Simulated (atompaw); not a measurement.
## Building the PAW (atompaw) potential for iodine (PBE, scalar-relativistic).

```json
{
 "Element": "I (Z = 53)",
 "Generator": "atompaw 4.2.0.5",
 "Type": "PAW",
 "Functional": "PBE",
 "Relativity": "scalar-relativistic",
 "Frozen core": "[Kr]",
 "Valence charge": "17",
 "Reference configuration": "4d10 5s2 5p5",
 "Partial waves": "5s (bound); 5s channel at 1.55 Ry; 5p (bound); 5p channel at 1.55 Ry; 4d (bound); 4d channel at -0.1 Ry",
 "Local potential": "troulliermartins scheme with l = 3 at 0 Ry, radius 1.70 bohr",
 "Core correction": "smooth core density matched at 1.95 bohr",
 "Augmentation charge": "besselshape compensation charge, radius 1.65 bohr; PAW radius 2.15 bohr; waves and projectors: bloechl"
}
```

All-electron outer shells of the reference configuration (PBE, scalar-relativistic, ld1.x):

```json
{"shell": "4s", "level (eV)": "-180.60", "outermost node (bohr)": "0.37", "outermost maximum (bohr)": "0.68"}
{"shell": "4p", "level (eV)": "-127.57", "outermost node (bohr)": "0.37", "outermost maximum (bohr)": "0.72"}
{"shell": "4d", "level (eV)": "-50.28", "outermost node (bohr)": "0.35", "outermost maximum (bohr)": "0.78"}
{"shell": "5s", "level (eV)": "-17.41", "outermost node (bohr)": "0.88", "outermost maximum (bohr)": "1.70"}
{"shell": "5p", "level (eV)": "-7.09", "outermost node (bohr)": "0.96", "outermost maximum (bohr)": "2.02"}
```

Problem. Does this generation succeed?

Solution. No. atompaw 4.2.0.5 stopped with "atompaw: The overlap operator has at least one negative eigenvalue!": the overlap operator built from these waves and projectors is not positive definite.

Timing: the atompaw run behind this lasted 3 s of wall time on one thread (processor not recorded).
